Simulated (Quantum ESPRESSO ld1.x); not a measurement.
Values are calculated unless marked as measured or tabulated.
All-electron atom: Tb5+ in [Kr] 4d10 4f7 5s2 5p5 (the NIST ground configuration). Code: ld1.x of Quantum ESPRESSO 7.5. Model: Dirac Kohn-Sham, relativistic LDA (MacDonald-Vosko exchange, VWN5 correlation), spin-unpolarised, spherical densities, point nucleus; open shells fill j = l - 1/2 first.

Unscreened Slater integrals over Kohn-Sham orbitals (cm^-1). Large and small components are both included.

integral          value
F0(4f7/2,4f7/2)  261600
F2(4f7/2,4f7/2)  125420
F4(4f7/2,4f7/2)   78879
F6(4f7/2,4f7/2)   56799
F0(4f7/2,4f5/2)  262920
F2(4f7/2,4f5/2)  126060
F4(4f7/2,4f5/2)   79285
G2(4f7/2,4f5/2)  125750
G4(4f7/2,4f5/2)   79103
G6(4f7/2,4f5/2)   56963
F0(4f7/2,5p3/2)  164600
F2(4f7/2,5p3/2)   56709
G2(4f7/2,5p3/2)   27141
G4(4f7/2,5p3/2)   21683
F0(4f7/2,5p1/2)  171690
G4(4f7/2,5p1/2)   24739
F0(4f5/2,4f5/2)  264270
F2(4f5/2,4f5/2)  126720
F4(4f5/2,4f5/2)   79706
F0(4f5/2,5p3/2)  164910
F2(4f5/2,5p3/2)   56333
G2(4f5/2,5p3/2)   26612
G4(4f5/2,5p3/2)   21323
F0(4f5/2,5p1/2)  172030
G2(4f5/2,5p1/2)   30899
F0(5p3/2,5p3/2)  137030
F2(5p3/2,5p3/2)   74520
F0(5p3/2,5p1/2)  140440
G2(5p3/2,5p1/2)   75544
F0(5p1/2,5p1/2)  144250

Time and hardware: the calculation behind this needed 0.92 s (wall time) on one thread (processor not recorded).
